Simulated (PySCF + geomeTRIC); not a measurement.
A geometry relaxed with PBE0-D3(BJ)/def2-TZVP (PySCF + geomeTRIC), charge 0, multiplicity 1:

```xyz
12

Si     0.6861     0.9452    -0.0658
H      1.2697     2.2938    -0.2494
H      1.3670    -1.3207     0.6215
H     -1.1528    -1.4143     0.0638
H     -2.5867    -0.4620     0.4428
H      2.6986    -0.4877    -0.1968
C      1.8785    -0.3627     0.5142
H      2.3141    -0.0948     1.4797
C     -0.9707     0.6935    -0.3860
C     -1.7612    -0.5702    -0.2696
H     -2.2105    -0.8511    -1.2288
H     -1.5256     1.5690    -0.7188
```

Task: Write the SMILES of this molecule.

Result: `C/C=[SiH]\C`
